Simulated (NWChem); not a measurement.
System: C₃H₁₂AlN; SMILES of its parts N(C)(C)C.[AlH3]

```xyz
17

Al     0.0000     0.0000    -1.6829
H      1.1286     1.1286    -1.9516
H      0.4131    -1.5417    -1.9516
H     -1.5417     0.4131    -1.9516
C      1.3552    -0.3631     0.8829
N      0.0000     0.0000     0.4135
C     -0.9920    -0.9920     0.8829
C     -0.3631     1.3552     0.8829
H      1.4002    -0.3752     1.9949
H      2.0857     0.3710     0.4933
H      1.6208    -1.3641     0.4933
H     -1.9917    -0.7216     0.4933
H     -1.0250    -1.0250     1.9949
H     -0.7216    -1.9917     0.4933
H     -0.3752     1.4002     1.9949
H      0.3710     2.0857     0.4933
H     -1.3641     1.6208     0.4933
```
Atoms are numbered in this order, from 1.

Program: NWChem. The geometry was optimised at PBE-D3(BJ)/def2-SVP. Total energies compare along this basis series because the functional is fixed.

```json
[
 {"level": "TPSS/cc-pVDZ", "basis functions": "134", "energy (Ha)": "-418.7771", "highest occupied level (eV)": "-6.29", "orbital gap (eV)": "6.38", "dipole (D)": "5.19"},
 {"level": "TPSS/aug-cc-pVDZ", "basis functions": "227", "energy (Ha)": "-418.7895", "highest occupied level (eV)": "-6.36", "orbital gap (eV)": "5.60", "dipole (D)": "5.01"},
 {"level": "TPSS/cc-pVTZ", "basis functions": "322", "energy (Ha)": "-418.8445", "highest occupied level (eV)": "-6.35", "orbital gap (eV)": "6.19", "dipole (D)": "5.07"}
]
```
